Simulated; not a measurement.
`[CH3][Zr]12345678([F])([C@H]9[C@@H]1[C@@H]2[C@@H]3[C@H]94)[C@H]1[C@@H]5[C@@H]6[C@@H]7[C@H]18` + H₂O → `[CH3][Zr]12345678([OH])([C@H]9[C@@H]1[C@@H]2[C@@H]3[C@H]94)[C@H]1[C@@H]5[C@@H]6[C@@H]7[C@H]18` + H–F  (formal hydrolysis of a Zr–F bond)

Program: an electronic-structure code. Geometries: PBE0-D4/def2-TZVP. ΔE: electronic, gas phase. CBS: MP2 limit from def2 TZ/QZ plus the TZ coupled-cluster correction, frozen cores. This one scheme is used for every species. DFT in def2-TZVPP. Elements past krypton have def2 core potentials. For Zr outer-core shells are correlated without core-valence functions, which leaves a few kJ/mol of doubt a bond. Each species was taken in one conformer, which may not be the lowest.

```json
{"species": "`[CH3][Zr]12345678([F])([C@H]9[C@@H]1[C@@H]2[C@@H]3[C@H]94)[C@H]1[C@@H]5[C@@H]6[C@@H]7[C@H]18`", "BHLYP energy (Eh)": "-573.83000"}
{"species": "H₂O", "BHLYP energy (Eh)": "-76.42312"}
{"species": "`[CH3][Zr]12345678([OH])([C@H]9[C@@H]1[C@@H]2[C@@H]3[C@H]94)[C@H]1[C@@H]5[C@@H]6[C@@H]7[C@H]18`", "BHLYP energy (Eh)": "-549.77536"}
{"species": "H–F", "BHLYP energy (Eh)": "-100.45182"}
```

Problem. Work out ΔE.

Solution. ΔE = (-549.77536) + (-100.45182) − (-573.83000) − (-76.42312) = 0.02594 Eh = +68.1 kJ/mol. CCSD(T)/CBS gives +56.2 kJ/mol.

Largest T1 diagnostic among the species: 0.013.

In def2-TZVPP, CCSD(T) changes the Hartree–Fock value by −16.7 kJ/mol (the triples alone add −2.9 kJ/mol) and MP2 changes it by −22.1 kJ/mol. The D4 term adds −5.7 kJ/mol with B3LYP and −3.4 kJ/mol with PBE0; it sums over pairs of atoms, weighted by their polarisabilities, and B3LYP, whose exchange is more repulsive, gets the larger term.

B3LYP here is the variant with VWN-RPA as its local correlation; programs differ in this.

Wall-clock times of runs on species here (2 to 27 atoms): PBE0-D4/def2-TZVP vibrational analysis (2 runs), 0.8 to 1.2 s each on 2 threads; CCSD(T)/def2-TZVPP single point (4 runs), 0.25 s to 1.8 min each on 2 to 11 threads, plus one NVIDIA H100 GPU for 2 of the runs. The processor was AMD EPYC 7R13 (where recorded). Some hosts were shared, and the program was a development build.
